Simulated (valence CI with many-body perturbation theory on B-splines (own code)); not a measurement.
Level structure of Rg²⁹⁺

Level of theory: valence CI with perturbative core correlation (CI+MBPT): four valence electrons over a frozen Dirac-Fock core [Xe] 4f14 5d10, radial functions for each j: 7 s, 7 p, 7 d, 7 f, 4 g, 2 h, with the one-electron correlation potential Σ1 (screened to all orders), the two-electron term Σ2, the three-electron term Σ3, Breit, model QED; selected single and double excitations, second order for the rest, scaled by the run's own slope (own B-spline code, finite nucleus).

The last digits are not significant, and no measured levels were compared; by estimate large intervals hold to a few tenths of a per cent, small ones and those within an open d or f shell to about a per cent. The start configuration was taken from a lighter ion of the sequence.

Levels 1 to 45 of 197, with energies above the lowest level, (5f5/2^4) J=4. "Leading %" is the weight of the configuration and term that name the level; weights of strongly mixed levels are sums over their largest components and can fall short. In the jj column 3d3/2^4 stands for four electrons in 3d with j = 3/2. Lifetimes count E1, E2, E3, M1 and M2 decay at the calculated energies, and are blank where another channel may lead or the interval is too uncertain; long ones can be off by a factor of two.

```csv
No.,Configuration,Term,J,E (eV),Leading %,Second component,Lifetime,Leading jj
1,5f⁴,⁵I,4,0.000,44,37 % 5f⁴ ³H,,5f5/2^4 (92 %)
2,5f⁴,³F,2,2.498,37,17 % 5f⁴ ³D,114 s,5f5/2^4 (97 %)
3,5f³6s,⁵I°,4,4.729,67,28 % 5f³6s ³H°,1.09 ms,5f5/2^3 6s (94 %)
4,5f⁴,⁵I,5,6.180,72,23 % 5f⁴ ³H,207 μs,5f5/2^3 5f7/2 (94 %)
5,5f³6s,⁵I°,5,6.257,36,24 % 5f³6s ³I°,2.39 ms,5f5/2^3 6s (93 %)
6,5f⁴,³P,0,7.705,56,32 % 5f⁴ ⁵D,631 ms,5f5/2^4 (94 %)
7,5f⁴,⁵I,4,7.766,32,21 % 5f⁴ ³G,241 μs,5f5/2^3 5f7/2 (90 %)
8,5f⁴,⁵F,1,8.155,62,32 % 5f⁴ ³D,491 μs,5f5/2^3 5f7/2 (98 %)
9,5f³6s,⁵F°,1,8.340,44,41 % 5f³6s ³D°,27.2 μs,5f5/2^3 6s (93 %)
10,5f⁴,³K,6,8.471,39,37 % 5f⁴ ⁵I,5.93 ms,5f5/2^3 5f7/2 (87 %)
11,5f³6s,³D°,2,8.978,29,24 % 5f³6s ⁵F°,27.7 μs,5f5/2^3 6s (93 %)
12,5f⁴,³G,3,8.986,42,28 % 5f⁴ ⁵F,587 μs,5f5/2^3 5f7/2 (98 %)
13,5f⁴,³K,7,9.062,36,35 % 5f⁴ ³L,541 ms,5f5/2^3 5f7/2 (93 %)
14,5f⁴,⁵G,2,9.093,42,15 % 5f⁴ ³D,481 μs,5f5/2^3 5f7/2 (97 %)
15,5f⁴,⁵G,3,9.354,42,28 % 5f⁴ ³F,202 μs,5f5/2^3 5f7/2 (98 %)
16,5f⁴,³M,8,9.448,32,25 % 5f⁴ ¹L,3.66 s,5f5/2^3 5f7/2 (96 %)
17,5f⁴,³P,2,10.056,30,24 % 5f⁴ ⁵S,1.13 ms,5f5/2^3 5f7/2 (93 %)
18,5f³6s,⁵G°,2,10.314,54,30 % 5f³6s ³F°,243 μs,5f5/2^3 6s (91 %)
19,5f⁴,³G,5,11.058,25,22 % 5f⁴ ³I,580 μs,5f5/2^3 5f7/2 (92 %)
20,5f³6s,⁵G°,3,11.238,27,22 % 5f³6s ³F°,37.4 μs,5f5/2^3 6s (89 %)
21,5f⁴,³F,4,12.349,25,20 % 5f⁴ ¹G,1.48 ms,5f5/2^3 5f7/2 (87 %)
22,5f³6s,⁵I°,6,12.457,73,13 % 5f³6s ³I°,206 μs,5f5/2^2 5f7/2 6s (94 %)
23,5f³6s,⁵I°,5,12.767,55,18 % 5f³6s ³I°,132 μs,5f5/2^2 5f7/2 6s (90 %)
24,5f⁴,⁵D,1,13.369,64,35 % 5f⁴ ³P,268 μs,5f5/2^3 5f7/2 (96 %)
25,5f⁴,⁵I,6,13.975,53,31 % 5f⁴ ³K,107 μs,5f5/2^2 5f7/2^2 (88 %)
26,5f⁴,⁵G,4,14.187,25,17 % 5f⁴ ³H,364 μs,5f5/2^3 5f7/2 (75 %)
27,5f³6s,³G°,4,14.247,33,20 % 5f³6s ⁵I°,49.8 μs,5f5/2^2 5f7/2 6s (94 %)
28,5f³6s,⁵F°,2,14.685,41,28 % 5f³6s ⁵S°,85.6 μs,5f5/2^2 5f7/2 6s (96 %)
29,5f³6s,⁵F°,3,14.796,50,21 % 5f³6s ⁵G°,18.7 μs,5f5/2^2 5f7/2 6s (97 %)
30,5f⁴,³H,6,14.890,32,23 % 5f⁴ ³K,284 μs,5f5/2^3 5f7/2 (86 %)
31,5f³6s,³I°,5,14.971,42,27 % 5f³6s ³G°,46.3 μs,5f5/2^2 5f7/2 6s (99 %)
32,5f⁴,⁵I,7,15.178,52,36 % 5f⁴ ³L,198 μs,5f5/2^2 5f7/2^2 (88 %)
33,5f²6s²,³H,4,15.262,55,12 % 5f²6s² ¹G,36.2 μs,5f5/2^2 6s^2 (68 %)
34,5f³6s,⁵I°,7,15.337,46,35 % 5f³6s ³K°,380 μs,5f5/2^2 5f7/2 6s (84 %)
35,5f⁴,⁵G,5,15.344,27,25 % 5f⁴ ³G,230 μs,5f5/2^3 5f7/2 (64 %)
36,5f⁴,⁵D,2,15.453,40,13 % 5f⁴ ³F,170 μs,5f5/2^3 5f7/2 (62 %)
37,5f⁴,⁵D,3,15.550,29,22 % 5f⁴ ³F,296 μs,5f5/2^3 5f7/2 (70 %)
38,5f⁴,³M,8,15.861,39,32 % 5f⁴ ⁵I,234 μs,5f5/2^2 5f7/2^2 (92 %)
39,5f³6s,⁵F°,1,16.083,33,21 % 5f³6s ⁵D°,17.5 μs,5f5/2^2 5f7/2 6s (94 %)
40,5f³6s,³K°,6,16.156,59,32 % 5f³6s ³I°,186 μs,5f5/2^2 5f7/2 6s (97 %)
41,5f⁴,⁵F,2,16.289,48,25 % 5f⁴ ¹D,31.8 μs,5f5/2^2 5f7/2^2 (85 %)
42,5f⁴,³H,4,16.302,22,20 % 5f²6s² ³H,126 μs,5f5/2^2 5f7/2^2 (71 %)
43,5f³6s,⁵F°,4,16.309,35,27 % 5f³6s ¹G°,5.53 μs,5f5/2^2 5f7/2 6s (90 %)
44,5f³6s,³F°,2,16.340,27,22 % 5f³6s ⁵S°,10.8 μs,5f5/2^2 5f7/2 6s (92 %)
45,5f⁴,³I,5,16.359,21,16 % 5f⁴ ³G,102 μs,5f5/2^2 5f7/2^2 (87 %)
```

Where two levels of one J and parity lie close, their mixing, g and order are uncertain.

The ionisation energy to 5f³ ⁴I°9/2 of the next ion comes out as 788.88 eV. All 197 levels together are meant to be complete up to 39.529 eV.

The run behind this took 3.7 min on one thread of Intel Xeon at 2.3 GHz. The host was shared with other jobs, which can slow a run.
